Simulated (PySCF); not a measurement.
CH4AlClO, singlet, geometry from GFN2-xTB (such geometries of metal compounds can be far from the true shape).

Input for PySCF:
```python
from pyscf import gto, scf, mcscf, mrpt
import numpy

mol = gto.M(
    atom='''
Al   -0.350996    0.002793    0.064172
Cl    1.604478    0.160477   -0.492987
C    -0.946762   -1.184124    1.546357
H    -1.667198   -1.921160    1.190486
H    -1.449042   -0.611746    2.326737
H    -0.116288   -1.720244    2.004733
O    -1.461473    0.898110   -0.754384
H    -2.108286    1.408603   -1.218489
''',
    basis='6-31g',
    charge=0,
    spin=0,
    verbose=3,
)

mf = scf.RHF(mol)
mf.kernel()
mc = mcscf.CASSCF(mf, 5, 6)
mc.fix_spin_(ss=0.0)
mc.kernel()
occ = numpy.linalg.eigvalsh(mc.fcisolver.make_rdm1(mc.ci, mc.ncas, mc.nelecas))[::-1]
ss = mc.fcisolver.spin_square(mc.ci, mc.ncas, mc.nelecas)[0]
print('natural occupations', occ.round(4), ' <S^2>', round(ss, 4))
e2 = mrpt.NEVPT(mc).kernel()
print('E(NEVPT2) = %.10f' % (mc.e_tot + e2))
```

Q: What is the computed NEVPT2 correction (CASSCF(6,5)+NEVPT2/6-31G in PySCF)?

A: -0.2758 Eh

Q: What is the computed SCF-reference dipole moment (CASSCF(6,5)+NEVPT2/6-31G)?

A: 2.97 D

Q: What is the computed total energy (CASSCF(6,5)+NEVPT2/6-31G)?

A: -816.7935 Eh

Q: What is the computed nuclear repulsion energy (CASSCF(6,5)+NEVPT2/6-31G)?

A: 196.0931 Eh

Q: Give the SCF-reference HOMO-LUMO gap at the level CASSCF(6,5)+NEVPT2/6-31G.

A: 14.09 eV

Q: What is the computed SCF-reference HOMO energy (CASSCF(6,5)+NEVPT2/6-31G)?

A: -11.58 eV
